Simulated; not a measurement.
All-electron atom: Es78+ in [Ar] 3d2 7s1 (not the ground configuration). Calculated with a radial shooting solver on a logarithmic mesh with Libxc functionals: scalar-relativistic Kohn-Sham, PBE, spin-polarised, spherical densities, finite nucleus; open shells are filled with parallel spins first (spin-orbit coupling, left out, can overturn this in heavy ions); Fermi nuclear charge, rms radius 5.85 fm (estimated from 0.836 A^(1/3) + 0.57 fm).

Radial electron density D(r) = 4 pi r^2 rho(r):

r (bohr)   D(r) (e/bohr)  spin D(r)
0.0008699          27.55     0.0279
0.001142           38.13     0.0379
0.001499           51.78     0.0503
0.001952           68.15     0.0639
0.002562           87.79     0.0781
0.003362           108.8     0.0894
0.004378           127.7     0.0927
0.005747           141.7     0.0830
0.007543           146.1     0.0578
0.009822           140.2     0.0275
0.01289            129.3     0.0244
0.01679            126.2      0.118
0.02204            142.6      0.440
0.02892            172.4       1.23
0.03766            184.1       2.93
0.04943            152.0       6.51
0.06489            101.3       12.4
0.08449            87.49       17.9
0.1109             99.50       18.1
0.1456             76.96       11.7
0.1895             30.82       4.76
0.2488             4.854      0.713
0.3266             1.015      0.802
0.4252           0.03556     0.0325
0.5582             1.029       1.03
0.7326            0.4907      0.491
0.954              2.149       2.15
1.252             0.2468      0.247
1.644           0.001650    0.00165

D(r) has 5 maxima, at r = 0.00731, 0.0359, 0.112, 0.532, 0.902 bohr, and minima at 0.0156, 0.0799, 0.415 bohr, inside which lie 1.84, 10.66, 20.11 electrons.

Timing: the run behind this needed 0.14 s of wall time on one thread (processor not recorded).
